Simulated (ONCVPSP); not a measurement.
## Pseudopotential generation for Pm: ONCV, LDA (Perdew-Wang 92), scalar-relativistic.

promethium, optimised norm-conserving Vanderbilt (ONCV), made with ONCVPSP 4.0.1 (LDA (Perdew-Wang 92), scalar-relativistic). Core [Xe] 4f4, reference 5d1 6s2. Waves: 6s: rc 2.65 bohr, ncon 4, nbas 8, qcut 2 1/bohr, 2 projectors, debl 1.3 Ha; p scattering state at 0.43 Ha: rc 3.15 bohr, ncon 4, nbas 9, qcut 2.5 1/bohr, 3 projectors, debl 2.1 Ha; 5d: rc 3.40 bohr, ncon 5, nbas 10, qcut 5.1 1/bohr, 1 projector. Local part: polynomial inside 2.05 bohr (lpopt 5, dvloc0 4 Ha). Core correction: Teter function, fcfact 3, rcfact 1.8.

All-electron outer shells of the reference configuration (LDA (PZ), scalar-relativistic, ld1.x):

```
shell  level (eV)  outermost node (bohr)  outermost maximum (bohr)
   4f       -7.69                      –                      0.62
   6s       -4.08                   1.70                      3.50
   5d       -2.98                   0.85                      2.07
```

(1) Does the generator finish with these settings?

Results:

(1) No. ONCVPSP 4.0.1 stopped with "optimize: ERROR ps0norm > uunorm, code will stop": the continuity conditions at rc already need more norm inside rc than the all-electron wave has, so norm conservation cannot be met. It happened in the s channel.

Run time: the ONCVPSP run behind this lasted 0.66 s of wall time on one thread (processor not recorded).
